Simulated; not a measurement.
Reactions of CH$_{6}$InNO, SMILES `C[O][InH][NH2]`.

Program: an electronic-structure code. Geometries: PBE0-D4/def2-TZVP. ΔE: electronic, gas phase. CCSD(T)/CBS adds triple-zeta CCSD(T) − MP2 to the extrapolated MP2 energy (def2 sets, frozen cores). This one scheme is used for every species. Functionals use def2-TZVPP. No spin–orbit coupling; open shells (•) take unrestricted orbitals. def2 core potentials past Kr. For In, Sn, W outer-core shells are correlated without core-valence functions, which leaves a few kJ/mol of doubt a bond. One conformer a species, not always the lowest.

| reaction | CCSD(T)/CBS(def2) (kcal/mol) |
| --- | --- |
| `C[O][InH][NH2]` → `[CH3][In]([NH2])[OH]` | ? |
| `C[O][InH][NH2]` → `N[CH](O)[InH2]` | 32.5 |
| `C[O][InH][NH2]` + `FCC=C=S` → `C[O][InH][CH2]F` + `NC=C=S` | 26.4 |
| `C[O][InH][NH2]` + `O=[CH][SnH2][OH]` → `[NH2][InH][SnH2][OH]` + `COC=O` | -29.4 |
| `C[O][InH][NH2]` + `N[Si](O)([SiH3])Cl` → `[NH2][InH][OH]` + `CO[Si](N)([SiH3])Cl` | -3.2 |
| `C[O][InH][NH2]` + `[CH3]`• → `C[O][In][NH2]`• + CH₄ | -37.8 |
| `C[O][InH][NH2]` + CH₃OH → `C[O][InH][O]C` + NH₃ | -3.7 |
| `C[O][InH][NH2]` + H₂O → `[NH2][InH][OH]` + CH₃OH | ? |
| `C[O][InH][NH2]` + `[O]=[W]([OH])([OH])=[S]` → `C[O][W](=[O])([OH])=[S]` + `[NH2][InH][OH]` | -4.8 |
| `C[O][InH][NH2]` → `[NH2][InH]`• + `C[O]`• | ? |

(1) Fill in the missing values. (Best estimate.)

Largest T1 diagnostic: 0.023, for `[O]=[W]([OH])([OH])=[S]`.

Results:

(1) The program gave: `C[O][InH][NH2]` → `[CH3][In]([NH2])[OH]`: -22.2 kcal/mol; `C[O][InH][NH2]` + H₂O → `[NH2][InH][OH]` + CH₃OH: -0.5 kcal/mol; `C[O][InH][NH2]` → `[NH2][InH]`• + `C[O]`•: +84.8 kcal/mol.

Wall times of runs on species here (3 to 14 atoms): PBE0-D4/def2-TZVPP single point (23 runs), 0.2 to 6 s each on 2 to 4 threads, plus one NVIDIA H100 GPU for one of the runs; PBE0-D4/def2-TZVP vibrational analysis (22 runs), 0.8 s to 4.3 min each on 2 to 4 threads. They ran on various AMD EPYC, Arm Neoverse and Intel Xeon processors (where recorded). Some hosts and some GPUs were shared with other jobs. The program was a development build.
